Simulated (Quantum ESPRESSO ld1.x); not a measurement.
Values are calculated unless marked as measured or tabulated.
Md26+, configuration [Xe] 4f14 5d7. Code: ld1.x of Quantum ESPRESSO 7.5. Model: Dirac Kohn-Sham, relativistic LDA (MacDonald-Vosko exchange, VWN5 correlation), spin-unpolarised, spherical densities, point nucleus; open shells fill j = l - 1/2 first. Some entries of the table are withheld. Estimate them.

orbital  occ.  eigenvalue (eV)  r(max) (bohr)  <1/r> (bohr^-1)
1s1/2       2      -145701.766       0.006788            147.2
2s1/2       2       -28801.666        0.04196            38.01
2p1/2       2       -27857.458        0.02909            37.75
2p3/2       4       -21795.821        0.03924            25.32
3s1/2       2        -7991.026         0.1191            13.64
3p1/2       2              (1)            (2)            13.49
3p3/2       4              (3)            (4)            10.18
3d3/2       4        -5498.173        0.09871            10.09
3d5/2       6        -5223.203         0.1038            9.497
4s1/2       2        -2627.085         0.2634            5.871
4p1/2       2        -2431.952         0.2586            5.746
4p3/2       4        -2036.226         0.2958            4.607
4d3/2       4        -1736.927         0.2817            4.446
4d5/2       6        -1666.339         0.2919            4.235
4f5/2       6        -1271.274         0.2417            4.015
4f7/2       8        -1251.194         0.2460            3.936
5s1/2       2        -1087.642         0.5268            2.770
5p1/2       2              (5)         0.5352            2.670
5p3/2       4              (6)         0.6015            2.261
5d3/2       4              (7)         0.6225            2.110
5d5/2       3              (8)         0.6407            2.037
6s1/2       0         -584.751         0.9554            1.533
6p1/2       0         -547.077         0.9858              (9)
6p3/2       0         -501.119          1.082             (10)

Answer. 
(1) 3p1/2 eigenvalue (eV): -7567.422
(2) 3p1/2 r(max) (bohr): 0.1096
(3) 3p3/2 eigenvalue (eV): -6132.592
(4) 3p3/2 r(max) (bohr): 0.1295
(5) 5p1/2 eigenvalue (eV): -1004.114
(6) 5p3/2 eigenvalue (eV): -887.643
(7) 5d3/2 eigenvalue (eV): -762.586
(8) 5d5/2 eigenvalue (eV): -742.786
(9) 6p1/2 <1/r> (bohr^-1): 1.477
(10) 6p3/2 <1/r> (bohr^-1): 1.312

Cost: the calculation behind this took 0.82 s of wall time on one thread of Intel Xeon at 2.6 GHz. The host was shared, so the time is rough.
